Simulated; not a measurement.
Starting geometry of a relaxation: [GeCl4]+ (intended: bonds Cl1–Ge2, Ge2–Cl3, Ge2–Cl4, Ge2–Cl5), every atom displaced at random, sigma 0.20 A.

```xyz
5

Cl    -1.1765    -1.9277    -1.2207
Ge     0.1498    -0.0853    -0.0076
Cl     2.0229    -0.1347     0.3446
Cl    -0.0459     2.0482    -0.8113
Cl    -0.9503     0.0995     1.6951
```
Charge +1, spin multiplicity 2.

Q: What does the optimisation end at, by B3LYP (VWN5)/def2-TZVP, unrestricted?

A: After 12 energy evaluations the energy has fallen by 41.4 kcal/mol and the intended bonds are there. The end point (C2v): minimum.

Final geometry:
```xyz
5

Cl    -1.0492    -1.5124    -0.8211
Ge     0.2052     0.1622    -0.0752
Cl     2.1772    -0.3846     0.2993
Cl    -0.1729     1.9691    -1.0344
Cl    -1.1602    -0.2342     1.6314
```

At the end point <S²> = 0.76. Bonds are judged by distance (1.2 times the sum of covalent radii, 1.32 for bridging hydrogen, 1.5 where pieces are held stiffly; atoms across a flat four-ring of two O, N, S or halogen bridges, and doubly bridged s-block atoms, are not joined).

The first relaxation and Hessian took around 12 core-minutes (rough).
